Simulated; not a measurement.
The numbers below are computed, except where a source is named.
Removal energies from the polonium ion Po13+, [Xe] 4f14 5d3, by Delta-SCF beside the eigenvalue of the level emptied. Code: a radial shooting solver on a logarithmic mesh with Libxc functionals. Model: scalar-relativistic Kohn-Sham, BLYP, spin-polarised, spherical densities, finite nucleus; Fermi nuclear charge, rms radius of each element as measured or else 0.836 A^(1/3) + 0.57 fm. Open shells are filled with parallel spins first.

removed from         final configuration  Delta-SCF (eV)  -eigenvalue (eV)
5d                         [Xe] 4f14 5d2          257.05            246.10
5p            [Kr] 4d10 4f14 5s2 5p5 5d3          337.51            325.51
5s            [Kr] 4d10 4f14 5s1 5p6 5d3          409.35            396.27
4f                         [Xe] 4f13 5d3          430.61            409.50

Cost: 5 timed runs behind this took 0.34 to 0.35 s of wall time each (median 0.35 s), on one thread (processor not recorded).
